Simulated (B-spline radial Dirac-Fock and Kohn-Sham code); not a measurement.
## Satellites and hypersatellites of the K lines of Pa⁺

System: Pa⁺, 1s2 2s2 2p6 3s2 3p6 3d10 4s2 4p6 4d10 4f14 5s2 5p6 5d10 6s2 6p6 6d2 7s2 (not the ground configuration).

Level of theory: multi-electron Dirac-Fock with separately optimised hole states, Breit and Lamb-shift corrections added in first order; a radial atomic solver. Each two-hole energy is an average over J within one jj subconfiguration, not an observable level; in light atoms, where LS coupling holds, the j-resolved values are not observed lines, and for a K spectator the Kα1 hypersatellite is nearly forbidden. No correlation.

Lines without a spectator: Kα2 (K-L2) 92279.8 eV, Kα1 (K-L3) 95862.2 eV, Kβ3 (K-M2) 107580.8 eV, Kβ1 (K-M3) 108411.2 eV. Shifts in eV with one spectator hole (a dash: not computed, or left out as unreliable):

| spectator hole | Kα2 | Kα1 | Kβ3 | Kβ1 |
| --- | --- | --- | --- | --- |
| K (1s) | +1374.1 | +1541.6 | +1798.3 | +1838.5 |
| L2 (2p1/2) | +192.7 | +278.5 | – | +483.0 |
| L3 (2p3/2) | +111.0 | +134.8 | +304.2 | – |
| M2 (3p1/2) | – | +47.5 | +81.2 | +97.4 |
| M3 (3p3/2) | +18.55 | – | +57.1 | +60.2 |
| M4 (3d3/2) | +5.26 | +2.66 | – | – |
| M5 (3d5/2) | -1.13 | +4.46 | – | – |
